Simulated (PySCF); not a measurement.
**Spin–spin coupling constants**

Geometry:
```json
{"atom": "B1", "x (Å)": "0.042", "y (Å)": "-0.043", "z (Å)": "0.033"}
{"atom": "C2", "x (Å)": "-0.239", "y (Å)": "-0.502", "z (Å)": "1.521"}
{"atom": "H3", "x (Å)": "-0.265", "y (Å)": "-1.603", "z (Å)": "1.579"}
{"atom": "H4", "x (Å)": "-1.178", "y (Å)": "-0.115", "z (Å)": "1.942"}
{"atom": "H5", "x (Å)": "0.589", "y (Å)": "-0.183", "z (Å)": "2.176"}
{"atom": "C6", "x (Å)": "1.358", "y (Å)": "-0.478", "z (Å)": "-0.732"}
{"atom": "H7", "x (Å)": "1.431", "y (Å)": "-1.577", "z (Å)": "-0.766"}
{"atom": "H8", "x (Å)": "2.245", "y (Å)": "-0.132", "z (Å)": "-0.176"}
{"atom": "H9", "x (Å)": "1.428", "y (Å)": "-0.097", "z (Å)": "-1.761"}
{"atom": "B10", "x (Å)": "-1.154", "y (Å)": "0.996", "z (Å)": "-0.802"}
{"atom": "H11", "x (Å)": "-2.153", "y (Å)": "1.327", "z (Å)": "-0.213"}
{"atom": "H12", "x (Å)": "-0.940", "y (Å)": "1.347", "z (Å)": "-1.935"}
{"atom": "H13", "x (Å)": "-1.058", "y (Å)": "-0.299", "z (Å)": "-0.747"}
{"atom": "H14", "x (Å)": "-0.127", "y (Å)": "1.316", "z (Å)": "-0.073"}
```

Couplings: B3LYP/pcJ-1 (spin–dipole term only in couplings to heteroatoms) in PySCF 2.14.0 with density-fitted response routines, geometry PBE0-D3(BJ)/def2-SVP; gas phase, one conformer, non-relativistic. Couplings are averaged over pairs made equivalent by symmetry, fast rotation or ring inversion, so a value needn't be that of the named pair in this geometry, while other rotamers aren't included; one pair stands for each set, and the list holds those of at least 1.5 Hz over up to four bonds.

Isotopes: 11B, 1H, 13C.

```tsv
pair	bonds	J (Hz)
B1, C2	1	?
B1, B10	1	-5.9
B1, H13	1	46.4
C2, H3	1	?
B10, H11	1	140.4
B10, H13	1	?
B1, H3	2	-5.1
B1, H11	2	?
C2, C6	2	3.2
C2, B10	2	3.2
H3, H4	2	-15.6
H11, H13	2	?
H13, H14	2	19.3
C2, H7	3	3.4
C2, H11	3	4.9
H3, H13	3	3.2
```

Estimate the withheld couplings, with signs.

Results:


- 1J(B1,C2) = 58.7 Hz (bond length 1.582 Å)
- 1J(C2,H3) = 125.7 Hz (mean over equivalent pairs that range from 122.8 to 131.2 Hz in this conformer)
- 1J(B10,H13) = 57.7 Hz (bond length 1.300 Å)
- 2J(B1,H11) = 6.2 Hz (angle at B10 119°)
- 2J(H11,H13) = -9.7 Hz

The B3LYP/pcJ-1 indirect spin-spin coupling run behind this (14 atoms in its input) took 31 s (wall time) on one thread of Intel Xeon at 2.7 GHz, with a peak memory of 0.82 GiB. The host was shared, so the time is rough.
